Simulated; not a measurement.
def2 core potentials replace the inner electrons of Sn.

Cartesian coordinates (Å):
```xyz
53

Sn     3.0236     0.0200    -0.4582
Sn     1.3670     2.8375    -0.0180
Sn    -1.8935     2.8186    -0.4555
Sn    -3.5109    -0.0182    -0.0266
Sn    -1.8617    -2.8327    -0.4812
Sn     1.3988    -2.8198    -0.0447
O      2.3201     1.3380     1.0697
O     -0.4084     2.8892     1.0779
O     -2.7069     1.5639     1.0686
O     -2.6888    -1.6009     1.0539
O     -0.3753    -2.9007     1.0515
O      2.3351    -1.3205     1.0575
Sn     1.6748    -0.0016     2.6149
Sn    -1.2625     1.6916     2.6538
Sn    -1.2434    -1.7268     2.6381
O     -0.2859    -0.0082     1.8143
O      0.6567     1.5778     3.6538
O     -2.1685    -0.0272     3.5952
O      0.6712    -1.5975     3.6446
O      2.1894     1.5927    -1.5459
O     -0.1173     2.9070    -1.5445
O     -2.8320     1.3162    -1.5503
O     -2.8172    -1.3313    -1.5625
O     -0.0851    -2.8915    -1.5714
O      2.2071    -1.5516    -1.5607
Sn     0.7364     1.7249    -3.1310
Sn    -2.2103     0.0032    -3.1392
Sn     0.7554    -1.6852    -3.1470
O     -0.2401     0.0105    -2.3247
O     -1.1813     1.6302    -4.1114
O     -1.1629    -1.6024    -4.1272
O      1.6221     0.0293    -4.1253
H      4.7261     0.0300    -0.5869
H      2.2095     4.3160     0.1349
H     -2.7482     4.2917    -0.5930
H     -5.2142    -0.0286     0.1043
H     -2.6997    -4.3141    -0.6315
H      2.2574    -4.2905     0.0943
H     -1.9624     2.9176     3.6281
H     -1.9300    -2.9703     3.5997
H      1.0549     2.2051     4.2879
H     -2.6981    -0.0345     4.4158
H      1.0866    -2.2437     4.2482
H      1.4428     2.9676    -4.0805
H     -3.6322    -0.0005    -4.1000
H      1.4755    -2.9114    -4.1074
H     -1.5312     2.2329    -4.7955
H     -1.5078    -2.2059    -4.8131
H      2.3394     0.0362    -4.7879
C      3.5625    -0.0064     3.7948
F      4.6244     0.0280     2.9694
F      3.6327    -1.1216     4.5459
F      3.6066     1.0683     4.6041
```
Charge +2, spin multiplicity 1.

Task: What total energy, HOMO, HOMO–LUMO gap and LUMO does CAM-B3LYP-D3(BJ)/def2-SVP // PBE-D3(BJ)/def2-SVP give?

Result: 
```json
{
 "total_energy": "-4422.2142 Ha",
 "HOMO": "-14.60 eV",
 "HOMO–LUMO gap": "7.97 eV",
 "LUMO": "-6.63 eV"
}
```
